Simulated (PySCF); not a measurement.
## Nuclear quadrupole coupling in `C=C([Si@@H](N)F)C(F)(F)F`

Species: C3H5F4NSi.
Numbering: `[CH2:1]=[C:2]([Si@@H:3]([NH2:4])[F:5])[C:6]([F:7])([F:8])[F:9]` (hydrogens: H10, H11 on C1; H12 on Si3; H13, H14 on N4)

Geometry (GFN2-xTB, Å), atoms numbered from 1 in this order:
```
atom  x, y, z in Å
C1    -1.596   -0.178    1.119
C2    -0.709   -0.019    0.149
Si3    0.876   -1.024   -0.065
N4     2.180    0.013    0.307
F5     0.863   -2.129    1.105
C6    -0.930    1.007   -0.907
F7    -2.040    1.742   -0.760
F8    -1.007    0.453   -2.136
F9     0.093    1.889   -0.981
H10   -2.493    0.418    1.195
H11   -1.440   -0.926    1.876
H12    0.853   -1.791   -1.302
H13    2.260    0.917   -0.130
H14    3.088   -0.374    0.508
```

Field gradients from the PBE0/pcSseg-1 density (PySCF, non-relativistic), principal values in atomic units, ordered |Vxx| ≤ |Vyy| ≤ |Vzz|:

```csv
atom,Vxx,Vyy,Vzz
N4,0.3230,0.5927,-0.9157
```

Question: Find the asymmetry η = (Vxx − Vyy)/Vzz and the couplings χ = eQV/h (234.96 MHz × Q in barn × V in au), with Q(14N) = 0.02044 b.

Answer: 
| atom | environment | nucleus | η | χzz (MHz) | χxx (MHz) | χyy (MHz) |
| --- | --- | --- | --- | --- | --- | --- |
| N4 | silicon-bound nitrogen | 14N | 0.29 | -4.398 | 1.551 | 2.847 |

Question: What is Vzz at N4 in SI units (1 au = 9.71736 × 10²¹ V/m²)?

Answer: -0.9157 au = -8.898 × 10²¹ V/m².

Question: And the gradient at the other heavy atoms, for which no coupling is worked out here?

Answer: 
| atom | environment | Vzz (au) | η |
| --- | --- | --- | --- |
| C1 | terminal =CH2 carbon | 0.447 | 0.14 |
| C2 | fully substituted alkene carbon | -0.273 | 0.86 |
| Si3 | fluorine-bound silicon | 0.650 | 0.66 |
| F5 | silicon-bound fluorine | 1.235 | 0.15 |
| C6 | CF3 carbon | -0.459 | 0.03 |
| F7 | fluorine of a CF3 group | 2.901 | 0.02 |
| F8 | fluorine of a CF3 group | 2.892 | 0.06 |
| F9 | fluorine of a CF3 group | 2.871 | 0.06 |

Were the hydrogens deuterons (Q(2H) = 0.00286 b), χzz would run from 109 kHz (H12) to 288 kHz (H14).

Geometry: GFN2-xTB, one conformer, isolated molecule. GFN2-xTB bond lengths can be off by several hundredths of an ångström, more for odd bonds, and the gradients follow them. A larger basis could move these couplings by a tenth or more.

Cost: the PBE0/pcSseg-1 NMR shielding run behind this (14 atoms in its input) took 66 s (wall time) on one thread of Arm Neoverse N1, with a peak memory of 0.83 GiB. The host was shared with other jobs, which can slow a run.
